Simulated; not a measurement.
Values are calculated unless marked as measured or tabulated.
Question: Coulomb parameter of the 6d shell of the seaborgium ion Sg2+ in the model configuration [Rn] 5f14 6d3 7s1, as a second difference U = [E(n + 1) + E(n - 1) - 2 E(n)] / (1)^2 with all orbitals relaxed. "Bare": the charge of the atom changes with n. "Screened": the 7s shell takes up the change at fixed total charge, which measures U(6d,6d) + U(7s,7s) - 2 U(6d,7s). Code: a radial shooting solver on a logarithmic mesh with Libxc functionals. Model: scalar-relativistic Kohn-Sham, r2SCAN, spin-unpolarised, spherical densities, finite nucleus; meta-GGA in the generalised Kohn-Sham scheme; Fermi nuclear charge, rms radius 5.97 fm (estimated from 0.836 A^(1/3) + 0.57 fm). Estimate both.

Answer: U(bare) = 9.800 eV, U(screened by 7s) = 0.158 eV, against the Slater integral F0(6d,6d) = 12.008 eV with frozen orbitals.

Time and hardware: 5 timed runs behind this took 0.14 to 0.16 s of wall time each (median 0.14 s), on one thread (processor not recorded).
